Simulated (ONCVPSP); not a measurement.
## Plane-wave convergence, ONCV potential for rhodium

Rh, optimised norm-conserving Vanderbilt (ONCV), made with ONCVPSP 4.0.1 (LDA (Perdew-Wang 92), scalar-relativistic). Core [Ar] 3d10, reference 4s2 4p6 4d8 5s0.75 5p0.25. Waves: 4s+5s: rc 1.60 bohr, ncon 4, nbas 7, qcut 6.3 1/bohr, 2 projectors; 4p+5p: rc 2.10 bohr, ncon 4, nbas 7, qcut 5.4 1/bohr, 2 projectors; 4d: rc 2.15 bohr, ncon 5, nbas 10, qcut 8.1 1/bohr, 2 projectors, debl 3.9 Ha. Local part: polynomial inside 1.20 bohr (lpopt 5, dvloc0 -1 Ha). Core correction: Teter function, fcfact 2.5, rcfact 1.55.

**Question.** For each optimised wave give the share of its norm inside rc, the residual kinetic energy above qcut (Ha) and the cutoffs (Ha) for errors of 10, 1, 0.1 and 0.01 mHa per electron.

**Answer.**

```tsv
wave	norm inside rc	residual KE	10 mHa	1 mHa	0.1 mHa	0.01 mHa
4s	0.952	2.1e-04	11.7	16.8	29.4	51.4
5s	0.051	1.6e-04	5.3	15.7	21.3	56.3
4p	0.981	2.5e-04	10.8	13.3	20.5	34.6
5p	0.038	3.7e-05	7.2	10.8	13.5	19.0
4d	0.810	1.4e-07	17.4	21.9	25.6	28.5
d projector 2	0.170	4.8e-06	19.8	24.7	28.6	31.7
```

The occupied waves need 22 Ha and 29 Ha for 1 and 0.1 mHa. Note: no bound ghost flagged; GHOST(+) flagged for p at 134.7 eV, s at 176.7 eV. 1 of 4 tests not solved or not reliable.

Time and hardware: the ONCVPSP run behind this took 5.1 s of wall time on one thread (processor not recorded).
